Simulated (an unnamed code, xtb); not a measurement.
Molecule: MoH6, net charge 0, singlet state. SMILES: [MoH6]

Atoms: Mo1, H2, H3, H4, H5, H6, H7. Bonds: Mo1-H2, Mo1-H3, Mo1-H4, Mo1-H5, Mo1-H6, Mo1-H7.

Optimised bond lengths (Å) and angles (degrees) at several levels: GFN-FF with xtb; GFN1-xTB with xtb; HF/def2-TZVP with the unnamed code; PBE/def2-TZVP with the unnamed code; B3LYP-D3(BJ)/def2-TZVP with the unnamed code.

```json
[
 {"coordinate": "Mo1-H2", "GFN-FF": "1.775", "GFN1-xTB": "1.683", "HF/def2-TZVP": "___", "PBE/def2-TZVP": "1.644", "B3LYP-D3(BJ)/def2-TZVP": "1.638"},
 {"coordinate": "Mo1-H4", "GFN-FF": "1.775", "GFN1-xTB": "1.683", "HF/def2-TZVP": "___", "PBE/def2-TZVP": "1.691", "B3LYP-D3(BJ)/def2-TZVP": "1.689"},
 {"coordinate": "H2-Mo1-H3", "GFN-FF": "89.2", "GFN1-xTB": "84.7", "HF/def2-TZVP": "___", "PBE/def2-TZVP": "60.9", "B3LYP-D3(BJ)/def2-TZVP": "61.6"},
 {"coordinate": "H2-Mo1-H4", "GFN-FF": "71.6", "GFN1-xTB": "77.9", "HF/def2-TZVP": "___", "PBE/def2-TZVP": "64.0", "B3LYP-D3(BJ)/def2-TZVP": "64.8"}
]
```

Complete the blanks.


- Mo1-H2, HF/def2-TZVP: 1.622
- Mo1-H4, HF/def2-TZVP: 1.694
- H2-Mo1-H3, HF/def2-TZVP: 61.5
- H2-Mo1-H4, HF/def2-TZVP: 66.2
